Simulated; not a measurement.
A set of 12 reactions (redistribution), with CCSD(T)/CBS values in kJ/mol:

| reaction | ΔE |
| --- | --- |
| `[OH][Ge]([OH])([OH])[Cl]` + `[SiH3]C([SiH3])S` → `[OH][GeH]([OH])[Cl]` + `OC([SiH3])([SiH3])S` | 143.0 |
| `C=C[Se][SiH2]C` + `C=CCN[SiH3]` → `C=CC[Se]C=C` + `C[SiH2]N[SiH3]` | -38.1 |
| `O[SiH](F)NBS` + `[SiH3]P` → `PBS` + `O[SiH](F)N[SiH3]` | 52.3 |
| `C[SiH](Cl)N[SiH2]Cl` + `BO[SiH](O)F` → `O[SiH](F)O[SiH2]Cl` + `BN[SiH](C)Cl` | -56.0 |
| `NB(O)F` + `[OH][GeH]([F])[S][SiH3]` → `OB(F)S[SiH3]` + `[NH2][GeH]([OH])[F]` | 68.0 |
| `[CH3][Y]([CH3])[OH]` + `N[CH2][GeH2][NH2]` → `[CH3][Y]([CH3])[NH2]` + `N[CH2][GeH2][OH]` | 51.4 |
| `[CH3][Ge][O][SiH3]` + `N[Si]1(F)CCO1` → `[NH2][Ge][O][SiH3]` + `C[Si]1(F)CCO1` | -20.9 |
| `C=N[SiH2][AlH][SiH3]` + `C[S][AlH2]` → `[AlH2][S][AlH][SiH3]` + `C=N[SiH2]C` | -199.2 |
| `C#CC[SiH2]F` + `C[SiH3]` → `F[SiH3]` + `C#CCC[SiH3]` | 57.3 |
| `ClC[SiH2]Cl` + `FC[SiH2]I` → `ClC[SiH](Cl)I` + `FC[SiH3]` | -0.4 |
| `C[O][Mg][Cl]` + `[SiH3][GeH3]` → `C[O][MgH]` + `[SiH3][GeH2][Cl]` | 131.0 |
| `[NH2][Mo](=[O])(=[O])[F]` + `CBCN` → `[CH3][Mo](=[O])(=[O])[F]` + `NBCN` | -50.7 |

Computed with an electronic-structure code on PBE0-D4/def2-TZVP structures; ΔE is electronic, products minus reactants. CCSD(T)/CBS adds triple-zeta CCSD(T) − MP2 to the extrapolated MP2 energy (def2 sets, frozen cores). This one scheme is used for every species. Functionals use def2-TZVPP. B3LYP here is the variant with VWN-RPA as its local correlation; programs differ in this. Elements past krypton have def2 core potentials. For Ge, I, Mg, Mo, Se, Y outer-core shells are correlated without core-valence functions, which leaves a few kJ/mol of doubt a bond. Scalar relativity is left out up to krypton. Each species was taken in one conformer, which may not be the lowest. Close contacts that the SMILES don't draw, and that count in the energies: H···Al 2.01 Å in `[AlH2][S][AlH][SiH3]`.

Problem. Give the mean, mean absolute and largest difference (level minus CCSD(T)/CBS, kJ/mol) for: PBE-D4, r2SCAN-D4, ωB97X-V, ωB97M-V, B2PLYP, r2SCAN, B3LYP, HF/def2-TZVPP, MP2/def2-TZVPP, SCS-MP2/def2-TZVPP, HF/def2-QZVPP, MP2/def2-QZVPP, HF/CBS(def2), MP2/CBS(def2). (Best estimate.)

Solution. The program gave:
```tsv
level	mean	mean absolute	largest
PBE-D4	0.2	7.6	-19.4
r2SCAN-D4	0.5	3.9	9.6
ωB97X-V	0.3	3.5	-7.4
ωB97M-V	-0.7	3.2	-8.7
B2PLYP	0.8	2.6	8.9
r2SCAN	0.7	4.0	9.5
B3LYP	2.1	5.5	20.7
HF/def2-TZVPP	4.2	5.9	17.3
MP2/def2-TZVPP	-1.0	3.3	-9.9
SCS-MP2/def2-TZVPP	-0.9	2.7	8.4
HF/def2-QZVPP	4.2	6.0	16.9
MP2/def2-QZVPP	-0.8	3.4	-12.0
HF/CBS(def2)	4.2	6.1	16.8
MP2/CBS(def2)	-0.7	3.5	-13.4
```

The largest T1 diagnostic in the set is 0.025, for `[CH3][Mo](=[O])(=[O])[F]` (customary mark 0.02).

CCSD(T)/CBS is a level of theory with its own doubt, and the functionals carry their triple-zeta basis error, so these figures describe this set and don't rank the functionals.

Wall-clock times of runs on species here (5 to 14 atoms): PBE-D4/def2-TZVPP single point (48 runs), 0.65 to 7 s each on 2 to 4 threads, plus one NVIDIA H100 GPU for 4 of the runs; r2SCAN-D4/def2-TZVPP single point (48 runs), 1.2 to 13 s each on 2 to 4 threads, plus one NVIDIA H100 GPU for 4 of the runs; wB97X-V/def2-TZVPP single point (48 runs), 2 to 20 s each on 2 to 4 threads, plus one NVIDIA H100 GPU for 4 of the runs; CCSD(T)/def2-QZVPP single point (3 runs), 8 to 16 s each on 2 threads, plus one NVIDIA H100 GPU for 2 of the runs; PBE0-D4/def2-TZVP relaxation (48 runs), 2.8 s to 4 min each on 2 to 4 threads, plus one NVIDIA H100 GPU for 5 of the runs; PBE0-D4/def2-TZVP vibrational analysis (32 runs), 7.5 s to 7.9 min each on 2 to 4 threads. They ran on various AMD EPYC, Arm Neoverse and Intel Xeon processors (where recorded). Some hosts and some GPUs were shared, and the program was a development build.
